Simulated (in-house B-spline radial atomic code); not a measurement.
## Sg7+: [Rn] 5f13

Level of theory: Dirac-Kohn-Sham LDA PW92, spherical fractional occupations, Fermi nucleus of rms radius 5.96664 fm; calculated with a radial B-spline atomic code at the basis-set limit.

Screening seen three ways: the hydrogenic charge with the same mean radius, Z_r = [3n² - l(l+1)]/(2<r>), the one with the same energy, Z_e = n√(-2ε), and Slater's rules. Values are occupation-weighted means over j. An effective charge above Z reflects the relativistic contraction of the inner shells.

| shell | electrons | ε (eV) | <r> (bohr) | Z_r | Z_e | Slater |
| --- | --- | --- | --- | --- | --- | --- |
| 1s | 2 | -165090 | 0.01089 | 137.77 | 110.16 | 105.70 |
| 2s | 2 | -32744 | 0.04473 | 134.14 | 98.12 | 101.85 |
| 2p | 6 | -26515 | 0.04347 | 115.03 | 88.29 | 101.85 |
| 3s | 2 | -8696.9 | 0.1177 | 114.74 | 75.85 | 94.75 |
| 3p | 6 | -6987.4 | 0.124 | 100.84 | 67.99 | 94.75 |
| 3d | 10 | -5448.4 | 0.1159 | 90.57 | 60.03 | 84.85 |
| 4s | 2 | -2465.3 | 0.2529 | 94.88 | 53.84 | 78.25 |
| 4p | 6 | -1900.4 | 0.2763 | 83.25 | 47.27 | 78.25 |
| 4d | 10 | -1336.7 | 0.2889 | 72.68 | 39.65 | 66.85 |
| 4f | 14 | -847.02 | 0.2768 | 65.03 | 31.56 | 55.45 |
| 5s | 2 | -668.46 | 0.506 | 74.11 | 35.05 | 48.35 |
| 5p | 6 | -479.86 | 0.5728 | 63.72 | 29.69 | 48.35 |
| 5d | 10 | -284.57 | 0.6605 | 52.23 | 22.87 | 34.85 |
| 6s | 2 | -179.03 | 1.06 | 50.93 | 21.76 | 17.20 |
| 6p | 6 | -129.14 | 1.273 | 41.63 | 18.48 | 17.20 |
| 5f | 13 | -120.24 | 0.8358 | 37.69 | 14.86 | 23.80 |

The least bound orbital is 5f7/2 at -118.6 eV, while the most diffuse is 6p3/2 (<r> = 1.34 bohr against 0.844 bohr): energy order and size order differ.

Spin-orbit splittings of the orbital energies (j = l + 1/2 above j = l - 1/2 when positive): 2p 7962 eV, 3p 1900 eV, 3d 346.8 eV, 4p 529.5 eV, 4d 90.29 eV, 4f 25.92 eV, 5p 145.6 eV, 5d 21.26 eV, 6p 28.56 eV, 5f 3.922 eV.

For the 1s electron the small component carries 17.9 % of the norm, the zero-frequency Breit interaction raises the level by 852.2 eV, self-energy by 643.2 eV, and vacuum polarisation lowers it by 202.8 eV.

The density falls to 0.001 bohr⁻³ at 2.715 bohr; Σ<r²> = 34.94 bohr² gives, by the non-relativistic formula and without the paramagnetism of open shells, a Langevin diamagnetic susceptibility of -27.67×10⁻⁶ cm³/mol.

The run behind this took 2.1 s (wall time) on one thread (processor not recorded).
